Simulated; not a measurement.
Reaction (substitution at a C–C bond): `CC1=CS1` + silanol → `[SiH3]OC1=CS1` + CH₄

Computed with an electronic-structure code on PBE0-D4/def2-TZVP structures; ΔE is electronic, products minus reactants. CCSD(T)/CBS adds triple-zeta CCSD(T) − MP2 to the extrapolated MP2 energy (def2 sets, frozen cores). This one scheme is used for every species. Functionals use def2-TZVPP. Each species was taken in one conformer, which may not be the lowest.

```
             level  ΔE (kcal/mol)  difference from CCSD(T)/CBS
           PBE0-D4            9.5                         -2.3
           ωB97X-V            9.8                         -2.0
            B2PLYP           10.2                         -1.6
            r2SCAN            9.0                         -2.8
              PBE0           10.2                         -1.6
     HF/def2-TZVPP           12.0                          0.2
    MP2/def2-TZVPP           11.5                         -0.3
CCSD(T)/def2-TZVPP           10.8                         -1.0
    MP2/def2-QZVPP           12.1                          0.3
SCS-MP2/def2-QZVPP           12.0                          0.2
       CCSD(T)/CBS           11.8                            0
```

Largest T1 diagnostic among the species: 0.013.

From PBE to PBE0 (25 % exact exchange), in def2-TZVPP and without D4, ΔE moves by +1.4 kcal/mol. The D4 term adds −1.2 kcal/mol with B3LYP and −0.7 kcal/mol with PBE0; it sums over pairs of atoms, weighted by their polarisabilities, and B3LYP, whose exchange is more repulsive, gets the larger term.

B3LYP here is the variant with VWN-RPA as its local correlation; programs differ in this.

CCSD(T)/CBS has its own doubt, a few kJ/mol and more with outer-core shells, so smaller differences from it don't rank the levels.

Wall-clock times of runs on species here (5 to 9 atoms): PBE0-D4/def2-TZVPP single point (4 runs), 0.25 to 2.5 s each on 2 to 4 threads; CCSD(T)/def2-QZVPP single point, 4.8 s on 2 threads; MP2/def2-QZVPP single point (3 runs), 4.3 to 17 s each on 2 to 4 threads; CCSD(T)/def2-TZVPP single point (4 runs), 0.55 to 80 s each on 2 to 4 threads. They ran on Arm Neoverse V1 or Arm Neoverse V2 (where recorded). Some hosts were shared with other jobs. The program was a development build.
